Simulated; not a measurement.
All-electron atom: Se V in [Ar] 3d10 4s2 (the NIST ground configuration).

Calculated with a radial shooting solver on a logarithmic mesh with Libxc functionals: Dirac Kohn-Sham, B86b exchange with PBE correlation, spin-unpolarised, spherical densities, finite nucleus; Fermi nuclear charge, rms radius 4.14 fm.

Energy parts (eV):
total: -66033.416
kinetic: 67620.569
electron-nucleus: -157883.031
Hartree: 26594.569
exchange-correlation: -2365.524

Orbitals (lengths in bohr, moments of r in powers of bohr):
| orbital | occ. | eigenvalue (eV) | <1/r> | <r> | <r^4> |
|---|---|---|---|---|---|
| 1s1/2 | 2 | -12555.88 | 34.57 | 0.04408 | 0.00001762 |
| 2s1/2 | 2 | -1658.701 | 7.687 | 0.1956 | 0.003541 |
| 2p1/2 | 2 | -1493.458 | 7.652 | 0.1685 | 0.002452 |
| 2p3/2 | 4 | -1451.666 | 7.415 | 0.1723 | 0.002640 |
| 3s1/2 | 2 | -264.9147 | 2.501 | 0.5733 | 0.2283 |
| 3p1/2 | 2 | -208.3442 | 2.381 | 0.5813 | 0.2674 |
| 3p3/2 | 4 | -202.4541 | 2.325 | 0.5918 | 0.2867 |
| 3d3/2 | 4 | -104.8656 | 2.053 | 0.6212 | 0.4991 |
| 3d5/2 | 6 | -103.9604 | 2.038 | 0.6253 | 0.5118 |
| 4s1/2 | 2 | -61.7854 | 0.8379 | 1.589 | 12.08 |

The highest occupied level is 4s1/2 at -61.785 eV. Summed over all electrons, <r^2> = 14.03 bohr^2, which gives a Langevin (diamagnetic) susceptibility term of -11.1 x 10^-6 cm^3/mol. For comparison, the ionisation energy in NIST's Atomic Spectra Database is 68.3 eV (semi-empirical). In exact Kohn-Sham theory the highest level is minus the ionisation energy, but local and semilocal functionals leave it too shallow, through self-interaction and a potential that decays too fast; potentials with the right tail come closer.

Time and hardware: the calculation behind this needed 0.11 s (wall time) on one thread (processor not recorded).
